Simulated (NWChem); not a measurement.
System meant: Al₂Cl₄F₂; SMILES of its parts [Al]([Cl])([Cl])[F].[Cl][Al]([Cl])[F]

NWChem input:

```
start job
memory heap 200 mb stack 900 mb global 1100 mb
geometry units angstroms noautoz
  Al     0.000000     1.404960     0.000000
  Al     0.000000    -1.404960     0.000000
  F      0.000000     0.000000     1.168788
  Cl     1.836705     2.372237     0.000000
  Cl    -1.836705     2.372237     0.000000
  F      0.000000     0.000000    -1.168788
  Cl     1.836705    -2.372237     0.000000
  Cl    -1.836705    -2.372237     0.000000
end
basis spherical
  * library def2-svp
end
dft
  xc b3lyp
  iterations 4
  mulliken
end
task dft energy
```

End of the output:

```
    Atom       Charge   Shell Charges
 -----------   ------   -------------------------------------------------------
    1 Al  13    12.86   2.00  1.92  0.53  0.20  5.81  0.95  0.75  0.70
    2 Al  13    12.86   2.00  1.92  0.53  0.20  5.81  0.95  0.75  0.70
    3 F    9     9.13   1.98  1.01  0.73  3.24  2.17  0.00
    4 Cl  17    17.01   2.00  1.96  1.04  0.77  5.82  2.26  3.15  0.01
    5 Cl  17    17.01   2.00  1.96  1.04  0.77  5.82  2.26  3.15  0.01
    6 F    9     9.13   1.98  1.01  0.73  3.24  2.17  0.00
    7 Cl  17    17.01   2.00  1.96  1.04  0.77  5.82  2.26  3.15  0.01
    8 Cl  17    17.01   2.00  1.96  1.04  0.77  5.82  2.26  3.15  0.01

 center of mass
 --------------
 x =   0.00000000 y =   0.00000000 z =   0.00000000

 moments of inertia (a.u.)
 ------------------
        3376.707362786687           0.000000000000           0.000000000000
           0.000000000000        1870.429614338664           0.000000000000
           0.000000000000           0.000000000000        4876.416839069263

     Multipole analysis of the density
     ---------------------------------

     L   x y z        total         alpha         beta         nuclear
     -   - - -        -----         -----         ----         -------
     0   0 0 0      0.000000    -56.000000    -56.000000    112.000000

     1   1 0 0      0.000000      0.000000      0.000000      0.000000
     1   0 1 0      0.000000      0.000000      0.000000      0.000000
     1   0 0 1     -0.000000     -0.000000     -0.000000      0.000000

     2   2 0 0    -66.427454   -442.809443   -442.809443    819.191431
     2   1 1 0     -0.000000     -0.000000     -0.000000      0.000000
     2   1 0 1     -0.000000     -0.000000     -0.000000      0.000000
     2   0 2 0    -66.242344   -808.028375   -808.028375   1549.814406
     2   0 1 1     -0.000000     -0.000000     -0.000000      0.000000
     2   0 0 2    -60.295280    -74.052406    -74.052406     87.809532

 ------------------------------------------------------------------------
 dft energy failed                                                                                  0
 ------------------------------------------------------------------------
 ------------------------------------------------------------------------
  current input line :
    21: task dft energy
 ------------------------------------------------------------------------
 ------------------------------------------------------------------------
 This type of error is most commonly associated with calculations not reaching convergence criteria
 ------------------------------------------------------------------------
 For more information see the NWChem manual at https://nwchemgit.github.io

0:dft energy failed:Received an Error in Communication
```

Q: Find the fault in this run and fix the input.

A: The run did not converge; its last values are not results. Cause: the SCF was allowed too few iterations. This input runs:
```
start job
memory heap 200 mb stack 900 mb global 1100 mb
geometry units angstroms noautoz
  Al     0.000000     1.404960     0.000000
  Al     0.000000    -1.404960     0.000000
  F      0.000000     0.000000     1.168788
  Cl     1.836705     2.372237     0.000000
  Cl    -1.836705     2.372237     0.000000
  F      0.000000     0.000000    -1.168788
  Cl     1.836705    -2.372237     0.000000
  Cl    -1.836705    -2.372237     0.000000
end
basis spherical
  Al library def2-svp
  F library def2-svp
  Cl library def2-svp
end
dft
  xc b3lyp
  iterations 150
  mulliken
end
task dft energy
```
It converges to -2525.05518 Ha (B3LYP/def2-SVP).
